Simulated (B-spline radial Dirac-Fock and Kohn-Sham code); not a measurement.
## Satellites and hypersatellites of the K lines of Th²⁺

System: thorium as Th²⁺, [Rn] 5f1 6d1.

Calculated with a radial finite-basis atomic code, using relaxed Dirac-Fock hole states (ΔSCF) with Breit and QED corrections and a finite nucleus. Each two-hole energy is an average over J within one jj subconfiguration, not an observable level; in light atoms, where LS coupling holds, the j-resolved values are not observed lines, and for a K spectator the Kα1 hypersatellite is nearly forbidden. Correlation energy is missing from these numbers.

Lines without a spectator: Kα2 (K-L2) 89950.0 eV, Kα1 (K-L3) 93342.7 eV, Kβ3 (K-M2) 104805.4 eV, Kβ1 (K-M3) 105589.5 eV. Shifts in eV with one spectator hole (a dash: not computed, or left out as unreliable):

| spectator hole | Kα2 | Kα1 | Kβ3 | Kβ1 |
| --- | --- | --- | --- | --- |
| K (1s) | +1347.5 | +1507.4 | +1762.0 | +1800.4 |
| L2 (2p1/2) | +187.9 | +270.2 | – | +471.4 |
| L3 (2p3/2) | +110.3 | +133.0 | +300.6 | – |
| M2 (3p1/2) | – | +46.0 | +79.1 | +94.8 |
| M3 (3p3/2) | +18.39 | – | +56.4 | +59.2 |
| M4 (3d3/2) | +5.33 | +2.66 | – | – |
| M5 (3d5/2) | -1.02 | +4.49 | – | – |
